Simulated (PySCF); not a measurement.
C$_{4}$H$_{6}$Cl$_{2}$N$_{2}$Pd, charge +1, doublet, geometry from GFN2-xTB (such geometries of metal compounds can be far from the true shape) (the multiplicity is a formal guess) (all electrons, no relativity).

PySCF was given this input:
```python
from pyscf import gto, scf, dft

mol = gto.M(
    atom='''
Pd   -0.00052854    0.00016172    0.00138158
Cl    2.06039222   -0.85930075   -0.04927629
Cl   -2.06120135    0.85978738    0.05520404
C     1.72787632    4.14333751    0.00874632
C     1.18436319    2.83949386    0.00735554
N     0.74100655    1.77763607    0.00648566
H     2.20988985    4.34344129   -0.94979058
H     2.46731547    4.23431437    0.80628079
H     0.93379721    4.87438437    0.17025974
C    -1.72439518   -4.14475846   -0.02225999
C    -1.18280474   -2.84014499   -0.01362012
N    -0.74170756   -1.77735069   -0.00614858
H    -2.62554491   -4.17476239    0.59270535
H    -0.99375528   -4.85067321    0.37647515
H    -1.97896453   -4.43198127   -1.04394452
''',
    basis='3-21g',
    charge=1,
    spin=1,
    verbose=3,
)

mf = dft.UKS(mol)
mf.xc = 'r2scan'
mf.kernel()
```

Problem. What does this run give for the number of basis functions, Mulliken (on the basis functions themselves) charges in atom order, total energy, nuclear repulsion energy?

Solution. 
The number of basis functions is 128, the Mulliken (on the basis functions themselves) charges in atom order is Pd1 0.60, Cl2 -0.10, Cl3 -0.10, C4 -0.71, C5 0.68, N6 -0.70, H7 0.34, H8 0.34, H9 0.34, C10 -0.71, C11 0.68, N12 -0.70, H13 0.34, H14 0.34, H15 0.34 and the total energy is -6096.7560 Eh. The nuclear repulsion energy comes out as 1135.8715 Eh.

These values belong to the state on which the SCF converged, which isn't shown to be the lowest.
